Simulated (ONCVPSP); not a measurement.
## Reading a pseudo-wave (radium)

Columns: radius, all-electron u(r) and pseudo u(r) of the 6p shell (level -19.27 eV) of radium in the configuration [Xe] 4f14 5d10 6s2 6p6 7s1.5; PBE, scalar-relativistic, ONCV scheme, ONCVPSP 4.0.1.

| r (bohr) | all-electron | pseudo |
| --- | --- | --- |
| 0.152 | -0.1171 | 0.0130 |
| 0.305 | 0.2684 | 0.0514 |
| 0.458 | -0.1157 | 0.1127 |
| 0.610 | -0.4025 | 0.1920 |
| 0.762 | -0.3592 | 0.2844 |
| 0.915 | -0.1193 | 0.3840 |
| 1.068 | 0.1685 | 0.4834 |
| 1.220 | 0.4202 | 0.5750 |
| 1.372 | 0.6082 | 0.6531 |
| 1.525 | 0.7307 | 0.7134 |
| 1.678 | 0.7953 | 0.7522 |
| 1.830 | 0.8143 | 0.7682 |
| 1.982 | 0.8005 | 0.7627 |
| 2.135 | 0.7639 | 0.7382 |
| 2.288 | 0.7131 | 0.6984 |
| 2.440 | 0.6551 | 0.6481 |
| 2.592 | 0.5940 | 0.5915 |
| 2.745 | 0.5328 | 0.5322 |
| 2.898 | 0.4739 | 0.4739 |
| 3.050 | 0.4191 | 0.4191 |
| 3.202 | 0.3687 | 0.3687 |
| 3.355 | 0.3226 | 0.3226 |
| 3.508 | 0.2812 | 0.2812 |
| 3.660 | 0.2446 | 0.2446 |
| 3.812 | 0.2122 | 0.2122 |
| 3.965 | 0.1835 | 0.1835 |

(1) How many radial nodes do the two functions have?

(2) At about which radius was the pseudo-wave matched?

(3) Where does each function peak?

(4) Is the pseudo-wave norm-conserving?

## Answers

(1) The all-electron 6p function has n − l − 1 = 4 (the table is too coarse to show those close to the nucleus); the pseudo-wave has 0, since the states of the same l below it are removed with the core.

(2) 3.05 bohr, where the columns begin to agree (steps of 0.15 bohr).

(3) Outermost all-electron maximum near 1.83 bohr, pseudo maximum near 1.83 bohr (to the table’s step).

(4) Yes: the ONCV scheme keeps the norm inside the radius equal to the all-electron one, which fixes the energy derivative of the logarithmic derivative at the level.

Time and hardware: the ONCVPSP run behind this took 5.3 s (wall time) on one thread (processor not recorded).
